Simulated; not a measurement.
Reactions of C₂H₉AlSi, SMILES `CC[SiH2][AlH2]`.

Computed with an electronic-structure code on PBE0-D4/def2-TZVP structures; ΔE is electronic, products minus reactants. CCSD(T)/CBS adds triple-zeta CCSD(T) − MP2 to the extrapolated MP2 energy (def2 sets, frozen cores). This one scheme is used for every species. Double bonds are as drawn, so ΔE can hold a change between cis and trans. DFT in def2-TZVPP. Elements past krypton have def2 core potentials. For Br, Ga, Se, Te outer-core shells are correlated without core-valence functions, which leaves a few kJ/mol of doubt a bond. Scalar relativity is left out up to krypton. Each species was taken in one conformer, which may not be the lowest.

```json
{"reaction": "`CC[SiH2][AlH2]` + `C/N=C/[SeH]` → `C/N=C\\[Se][AlH2]` + `CC[SiH3]`", "PBE0-D4 (eV)": "-1.20", "B2PLYP (eV)": "-1.29", "r2SCAN-D4 (eV)": "-1.30"}
{"reaction": "`CC[SiH2][AlH2]` + `BN` → `B[NH][AlH2]` + `CC[SiH3]`", "PBE0-D4 (eV)": "-0.70", "B2PLYP (eV)": "-0.92", "r2SCAN-D4 (eV)": "-0.83"}
{"reaction": "`CC[SiH2][AlH2]` + `O[Si](O)(O)O[SiH2]F` → `O[Si](O)(O)[O][AlH2]` + `CC[SiH2][SiH2]F`", "PBE0-D4 (eV)": "-0.28", "B2PLYP (eV)": "-0.33", "r2SCAN-D4 (eV)": "-0.31"}
{"reaction": "`CC[SiH2][AlH2]` + `[OH][GaH][OH]` → `[AlH2][SiH3]` + `C[CH2][Ga]([OH])[OH]`", "PBE0-D4 (eV)": "0.04", "B2PLYP (eV)": "0.00", "r2SCAN-D4 (eV)": "0.04"}
{"reaction": "`CC[SiH2][AlH2]` + `O[SiH2]N[SiH2][SiH3]` → `CC[SiH2][SiH3]` + `O[SiH2]N[SiH2][AlH2]`", "PBE0-D4 (eV)": "0.05", "B2PLYP (eV)": "0.01", "r2SCAN-D4 (eV)": "0.04"}
{"reaction": "`CC[SiH2][AlH2]` + `C=C(C)[TeH]` → `C=[C](C)[AlH2]` + `CC[SiH2][TeH]`", "PBE0-D4 (eV)": "-0.99", "B2PLYP (eV)": "-1.04", "r2SCAN-D4 (eV)": "-1.02"}
{"reaction": "`CC[SiH2][AlH2]` + `C=C(F)C#CC` → `C=C(F)[SiH2][AlH2]` + `CC#CCC`", "PBE0-D4 (eV)": "0.10", "B2PLYP (eV)": "0.06", "r2SCAN-D4 (eV)": "0.13"}
{"reaction": "`CC[SiH2][AlH2]` + HBr → `[AlH2][Br]` + `CC[SiH3]`", "PBE0-D4 (eV)": "-1.65", "B2PLYP (eV)": "-1.83", "r2SCAN-D4 (eV)": "-1.76"}
{"reaction": "`CC[SiH2][AlH2]` + HBr → `CC[SiH2]Br` + `[AlH3]`", "PBE0-D4 (eV)": "-0.92", "B2PLYP (eV)": "-1.06", "r2SCAN-D4 (eV)": "-0.99"}
{"reaction": "`CC[SiH2][AlH2]` + `C#COC` → `CO[SiH2][AlH2]` + `C#CCC`", "PBE0-D4 (eV)": "-1.44", "B2PLYP (eV)": "-1.61", "r2SCAN-D4 (eV)": "-1.50"}
```

Give the CCSD(T)/CBS values in the same order. (Best estimate.)

Computed: -1.32, -0.88, -0.29, -0.03, 0.04, -1.02, 0.02, -1.78, -1.04, -1.63 eV.

Largest T1 diagnostic: 0.015, for `[OH][GaH][OH]`.

Wall times of runs on species here (2 to 14 atoms): PBE0-D4/def2-TZVPP single point (28 runs), 0.35 to 20 s each on 2 to 4 threads, plus one NVIDIA H100 GPU for 2 of the runs; r2SCAN-D4/def2-TZVPP single point (28 runs), 0.85 to 14 s each on 2 to 4 threads, plus one NVIDIA H100 GPU for 2 of the runs; PBE0-D4/def2-TZVP relaxation (28 runs), 1.1 s to 3.8 min each on 2 to 4 threads, plus one NVIDIA H100 GPU for 2 of the runs; PBE0-D4/def2-TZVP vibrational analysis (16 runs), 3.5 s to 6 min each on 2 to 4 threads; CCSD(T)/def2-TZVPP single point (28 runs), 0.85 s to 15 min each on 2 to 4 threads, plus one NVIDIA H100 GPU for 2 of the runs. They ran on various AMD EPYC, Arm Neoverse and Intel Xeon processors (where recorded). Some hosts and some GPUs were shared, and the program was a development build.
